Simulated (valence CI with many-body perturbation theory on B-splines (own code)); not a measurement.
**Rn45+: E2, M1 decay**

Level of theory: configuration interaction combined with many-body perturbation theory (CI+MBPT): five valence electrons over a frozen Dirac-Fock core [Kr], a basis of 7 s, 7 p, 8 d, 6 f, 4 g, 1 h functions for each j, with the one-electron correlation potential Σ1, the two-electron term Σ2, the three-electron term Σ3, Breit, model QED; selected CI, second order for the rest (own B-spline code, finite nucleus).

The last digits are not significant, and no measured levels were compared; by estimate large intervals hold to a few tenths of a per cent, small ones and those within an open d or f shell to about a per cent. The list stops below the first excitations out of the core. Only levels of the ground parity were solved; by the run's estimate the other parity begins above the list, which can be wrong where configurations are misplaced.

Lines 51 to 100 of 120 in falling wavelength, among levels below 1321400 cm⁻¹, chosen from the decays that carry over 1 % of a level's rate. Wavelengths and rates use the calculated energies. Electric multipoles are in the length gauge, E1 and E2 with the static RPA response of the core. Weak lines are less certain than strong ones. Lines between different terms over intervals too small for the method are left out, as are lines whose strength nearly cancels. The highest levels of a list are the least certain.

Levels are named by their leading jj configuration (3d3/2^4 stands for four electrons in 3d with j = 3/2), which in mixed levels can hold well under half, so a name can repeat and another be missing. Letters in brackets count levels of one name in rising energy.

| λ vac (nm) | Upper | Lower | Type | A (s⁻¹) | Branch % |
| --- | --- | --- | --- | --- | --- |
| 31.35 | (4d3/2 4d5/2^4) J=5/2 [a] | (4d3/2^2 4d5/2^3) J=7/2 [a] | M1 | 3.15e+05 | 16.0 |
| 31.27 | (4d3/2 4d5/2^4) J=9/2 | (4d3/2^2 4d5/2^3) J=7/2 [b] | M1 | 1.29e+05 | 13.5 |
| 31.20 | (4d3/2^2 4d5/2^3) J=13/2 | (4d3/2^3 4d5/2^2) J=11/2 | M1 | 9.86e+04 | 99.7 |
| 31.19 | (4d3/2^2 4d5/2^3) J=1/2 [a] | (4d3/2^3 4d5/2^2) J=3/2 [a] | M1 | 6.10e+05 | 66.5 |
| 31.11 | (4d3/2^2 4d5/2^3) J=3/2 [b] | (4d3/2^3 4d5/2^2) J=1/2 | M1 | 4.73e+04 | 14.1 |
| 31.04 | (4d3/2^3 4d5/2^2) J=3/2 [a] | (4d3/2^4 4d5/2) J=5/2 | M1 | 6.56e+05 | 100.0 |
| 30.55 | (4d3/2 4d5/2^4) J=9/2 | (4d3/2^2 4d5/2^3) J=9/2 [b] | M1 | 3.96e+05 | 41.3 |
| 30.52 | (4d3/2 4d5/2^4) J=3/2 [a] | (4d3/2^2 4d5/2^3) J=5/2 [b] | M1 | 1.92e+05 | 11.4 |
| 30.42 | (4d3/2^2 4d5/2^3) J=7/2 [b] | (4d3/2^3 4d5/2^2) J=5/2 [b] | M1 | 1.34e+04 | 5.4 |
| 30.40 | (4d3/2^2 4d5/2^3) J=3/2 [a] | (4d3/2^3 4d5/2^2) J=3/2 [a] | M1 | 5.97e+05 | 47.7 |
| 30.34 | (4d3/2 4d5/2^4) J=5/2 [b] | (4d3/2^2 4d5/2^3) J=3/2 [b] | M1 | 2.30e+05 | 21.7 |
| 30.22 | (4d3/2 4d5/2^4) J=3/2 [a] | (4d3/2^2 4d5/2^3) J=3/2 [a] | M1 | 6.76e+05 | 40.3 |
| 30.22 | (4d3/2 4d5/2^4) J=5/2 [b] | (4d3/2^2 4d5/2^3) J=5/2 [c] | M1 | 4.85e+04 | 4.6 |
| 30.10 | (4d3/2^2 4d5/2^3) J=5/2 [b] | (4d3/2^3 4d5/2^2) J=3/2 [a] | M1 | 9.95e+04 | 14.3 |
| 29.94 | (4d3/2^2 4d5/2^3) J=5/2 [c] | (4d3/2^3 4d5/2^2) J=5/2 [b] | M1 | 2.23e+04 | 2.6 |
| 29.89 | (4d3/2^2 4d5/2^3) J=9/2 [b] | (4d3/2^3 4d5/2^2) J=9/2 | M1 | 4.60e+05 | 56.7 |
| 29.82 | (4d3/2^2 4d5/2^3) J=3/2 [b] | (4d3/2^3 4d5/2^2) J=5/2 [b] | M1 | 1.77e+05 | 52.6 |
| 29.74 | (4d3/2 4d5/2^4) J=5/2 [b] | (4d3/2^2 4d5/2^3) J=7/2 [b] | M1 | 1.64e+04 | 1.5 |
| 29.73 | (4d3/2 4d5/2^4) J=11/2 | (4d3/2^2 4d5/2^3) J=13/2 | M1 | 1.47e+05 | 13.9 |
| 29.56 | (4d3/2^2 4d5/2^3) J=5/2 [b] | (4d3/2^3 4d5/2^2) J=7/2 [a] | M1 | 2.32e+05 | 33.3 |
| 29.48 | (4d3/2 4d5/2^4) J=3/2 [a] | (4d3/2^2 4d5/2^3) J=1/2 [a] | M1 | 4.85e+05 | 29.0 |
| 29.23 | (4d3/2^2 4d5/2^3) J=7/2 [b] | (4d3/2^3 4d5/2^2) J=9/2 | M1 | 1.37e+05 | 54.8 |
| 29.13 | (4d3/2 4d5/2^4) J=7/2 [b] | (4d3/2^2 4d5/2^3) J=5/2 [c] | M1 | 2.20e+05 | 22.7 |
| 29.11 | (4d3/2 4d5/2^4) J=7/2 [a] | (4d3/2^2 4d5/2^3) J=9/2 [a] | M1 | 4.45e+05 | 32.9 |
| 29.10 | (4d3/2^3 4d5/2^2) J=9/2 | (4d3/2^4 4d5/2) J=5/2 | E2 | 2.04e+02 | 47.1 |
| 29.01 | (4d3/2^2 4d5/2^3) J=1/2 [b] | (4d3/2^3 4d5/2^2) J=1/2 | M1 | 2.89e+05 | 45.9 |
| 28.91 | (4d3/2^2 4d5/2^3) J=7/2 [c] | (4d3/2^3 4d5/2^2) J=7/2 [b] | M1 | 1.75e+05 | 39.9 |
| 28.88 | (4d3/2^2 4d5/2^3) J=7/2 [a] | (4d3/2^3 4d5/2^2) J=5/2 [a] | M1 | 1.82e+05 | 24.8 |
| 28.36 | (4d3/2^2 4d5/2^3) J=9/2 [b] | (4d3/2^3 4d5/2^2) J=11/2 | M1 | 1.52e+05 | 18.7 |
| 28.29 | (4d3/2 4d5/2^4) J=5/2 [a] | (4d3/2^2 4d5/2^3) J=5/2 [a] | M1 | 1.49e+06 | 75.6 |
| 28.26 | (4d3/2 4d5/2^4) J=11/2 | (4d3/2^2 4d5/2^3) J=9/2 [a] | M1 | 1.90e+05 | 17.9 |
| 28.16 | (4d3/2 4d5/2^4) J=7/2 [a] | (4d3/2^2 4d5/2^3) J=7/2 [a] | M1 | 3.80e+05 | 28.1 |
| 28.01 | (4d3/2^3 4d5/2^2) J=5/2 [b] | (4d3/2^4 4d5/2) J=5/2 | M1 | 8.36e+03 | 60.0 |
| 28.01 | (4d3/2^3 4d5/2^2) J=5/2 [b] | (4d3/2^4 4d5/2) J=5/2 | E2 | 9.85e+02 | 7.1 |
| 27.82 | (4d3/2 4d5/2^4) J=11/2 | (4d3/2^2 4d5/2^3) J=11/2 | M1 | 6.11e+05 | 57.7 |
| 27.62 | (4d3/2^2 4d5/2^3) J=7/2 [c] | (4d3/2^3 4d5/2^2) J=5/2 [b] | M1 | 7.99e+04 | 18.2 |
| 27.61 | (4d3/2^2 4d5/2^3) J=9/2 [b] | (4d3/2^3 4d5/2^2) J=7/2 [a] | M1 | 1.25e+05 | 15.4 |
| 27.50 | (4d3/2^2 4d5/2^3) J=3/2 [c] | (4d3/2^3 4d5/2^2) J=3/2 [b] | M1 | 1.13e+05 | 44.8 |
| 27.20 | (4d3/2 4d5/2^4) J=5/2 [b] | (4d3/2^2 4d5/2^3) J=5/2 [b] | M1 | 3.07e+05 | 28.9 |
| 27.10 | (4d3/2^2 4d5/2^3) J=5/2 [c] | (4d3/2^3 4d5/2^2) J=3/2 [a] | M1 | 1.32e+05 | 15.3 |
| 27.05 | (4d3/2^2 4d5/2^3) J=7/2 [b] | (4d3/2^3 4d5/2^2) J=7/2 [a] | M1 | 9.78e+03 | 3.9 |
| 27.01 | (4d3/2^2 4d5/2^3) J=3/2 [b] | (4d3/2^3 4d5/2^2) J=3/2 [a] | M1 | 9.01e+04 | 26.8 |
| 26.96 | (4d3/2^3 4d5/2^2) J=1/2 | (4d3/2^4 4d5/2) J=5/2 | E2 | 6.70e+02 | 22.6 |
| 26.96 | (4d3/2 4d5/2^4) J=5/2 [b] | (4d3/2^2 4d5/2^3) J=3/2 [a] | M1 | 9.73e+04 | 9.2 |
| 26.79 | (4d3/2^3 4d5/2^2) J=7/2 [b] | (4d3/2^4 4d5/2) J=5/2 | M1 | 1.44e+04 | 97.2 |
| 26.66 | (4d3/2^2 4d5/2^3) J=5/2 [c] | (4d3/2^3 4d5/2^2) J=7/2 [a] | M1 | 2.82e+05 | 32.7 |
| 26.63 | (4d3/2^2 4d5/2^3) J=7/2 [c] | (4d3/2^3 4d5/2^2) J=9/2 | M1 | 1.74e+05 | 39.7 |
| 26.53 | (4d3/2 4d5/2^4) J=9/2 | (4d3/2^2 4d5/2^3) J=9/2 [a] | M1 | 1.38e+04 | 1.4 |
| 26.45 | (4d3/2^2 4d5/2^3) J=9/2 [c] | (4d3/2^3 4d5/2^2) J=7/2 [b] | M1 | 1.85e+05 | 76.8 |
| 26.30 | (4d3/2^2 4d5/2^3) J=3/2 [a] | (4d3/2^3 4d5/2^2) J=5/2 [a] | M1 | 3.48e+05 | 27.9 |

The run behind this took 4.1 min of wall time on one thread of Arm Neoverse V1. The host was shared, so the time is rough.
